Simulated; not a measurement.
`C[Si]1(F)CCO1` → 3 C• + F• + 7 H• + O• + Si•  (atomization)

Gas-phase electronic energies from the program, PBE0-D4/def2-TZVP geometries. CCSD(T)/CBS adds triple-zeta CCSD(T) − MP2 to the extrapolated MP2 energy (def2 sets, frozen cores). This one scheme is used for every species, atoms too. Functionals use def2-TZVPP. No spin–orbit coupling; open shells (•) take unrestricted orbitals. Spin–orbit coupling would lower the free atoms: a little for C, F, O, Si.

`C[Si]1(F)CCO1`:

```xyz
13

C     1.942    0.169   -0.694
Si    0.485    0.255    0.435
F     0.927    1.152    1.681
C    -1.260    0.551   -0.145
C    -1.480   -0.858    0.448
O    -0.144   -1.202    0.904
H     2.272    1.169   -0.984
H     1.701   -0.397   -1.596
H     2.776   -0.328   -0.191
H    -1.821    1.342    0.353
H    -1.424    0.612   -1.220
H    -1.809   -1.593   -0.289
H    -2.167   -0.870    1.297
```

| level | ΔE (kcal/mol) |
| --- | --- |
| ωB97X-V | 1278.9 |
| B2PLYP | 1261.5 |
| PBE | 1291.5 |
| HF/def2-TZVPP | 945.6 |
| MP2/def2-TZVPP | 1270.9 |
| SCS-MP2/def2-TZVPP | 1260.1 |
| HF/CBS(def2) | 948.1 |
| MP2/CBS(def2) | 1302.8 |

Problem. What does CCSD(T)/CBS give? (Best estimate.)

Solution. Computed: +1276.6 kcal/mol. The listed levels differ from it by 2.3, -15.1, 14.9, -331.0, -5.7, -16.5, -328.5, 26.2 kcal/mol.

Largest T1 diagnostic among the species: 0.012.

In def2-TZVPP, CCSD(T) changes the Hartree–Fock value by +299.1 kcal/mol (the triples alone add +17.8 kcal/mol) and MP2 changes it by +325.3 kcal/mol; breaking electron pairs costs correlation energy, which Hartree–Fock lacks. From PBE to PBE0 (25 % exact exchange), in def2-TZVPP and without D4, ΔE moves by −19.7 kcal/mol: exact exchange takes away binding that semilocal exchange gives to molecules.

For atomizations the MP2-based limit and the directly extrapolated one differ by several kJ/mol either way, and by 10 to 25 for some Ge, Se and Sn compounds, so smaller differences from it don't rank the levels.

Wall-clock times of runs on species here (13 atoms): PBE0-D4/def2-TZVPP single point, 2.2 s; wB97X-V/def2-TZVPP single point, 2.9 s; CCSD(T)/def2-TZVPP single point, 6 s; PBE0-D4/def2-TZVP relaxation, 12 s. They ran on one NVIDIA H100 GPU, with 2 threads of AMD EPYC 7R13. The hosts and some GPUs were shared, so the times are rough. The program was a development build.
